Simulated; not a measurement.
Start from `[Cu][c]1ccccc1` and change one atom or group to get `CS(=O)(=O)c1ccccc1`.

PBE0-D4/def2-TZVP geometries, multiplicity 1. Each molecule was computed in one conformer, which needn't be the lowest.

Scalar relativity is left out up to krypton.

```
                                          property  `[Cu][c]1ccccc1`
size of the dipole moment (ωB97M-V/def2-TZVPP) / D              2.98
                LUMO energy (PBE0/def2-TZVPP) / eV             -1.99
                HOMO energy (PBE0/def2-TZVPP) / eV             -6.40
             LUMO energy (ωB97M-V/def2-TZVPP) / eV             -0.50
              HOMO–LUMO gap (PBE0/def2-TZVPP) / eV              4.41
               HOMO energy (B3LYP/def2-TZVPP) / eV             -6.29
```

Question: Give the same properties after the change, and the shifts. (An estimate is asked.)

Answer: Computed: 
| property | `CS(=O)(=O)c1ccccc1` | shift |
| --- | --- | --- |
| size of the dipole moment (ωB97M-V/def2-TZVPP) / D | 4.91 | 1.93 |
| LUMO energy (PBE0/def2-TZVPP) / eV | -1.32 | 0.67 |
| HOMO energy (PBE0/def2-TZVPP) / eV | -7.96 | -1.56 |
| LUMO energy (ωB97M-V/def2-TZVPP) / eV | 0.67 | 1.17 |
| HOMO–LUMO gap (PBE0/def2-TZVPP) / eV | 6.64 | 2.23 |
| HOMO energy (B3LYP/def2-TZVPP) / eV | -7.74 | -1.45 |

With PBE0 the HOMO falls by 1.56 eV and the LUMO rises by 0.67 eV, so the gap widens by about 2.23 eV. PBE moves the HOMO by -1.55 eV and ωB97M-V by -1.37 eV. Dipoles are sizes alone; their direction can turn.

B3LYP here is the variant with VWN-RPA as its local correlation; programs differ in this.

Positive LUMOs are unbound, so they and the gaps depend on the basis.

Wall-clock times of runs on species here (12 to 18 atoms): PBE0-D4/def2-TZVPP single point (2 runs), 2.9 to 11 s each on one NVIDIA H100 GPU, with 2 to 4 threads; PBE0-D4/def2-TZVP vibrational analysis, 3.6 min on one NVIDIA H100 GPU, with 2 threads. The processor was AMD EPYC 7R13. The hosts and some GPUs were shared with other jobs. The program was a development build.
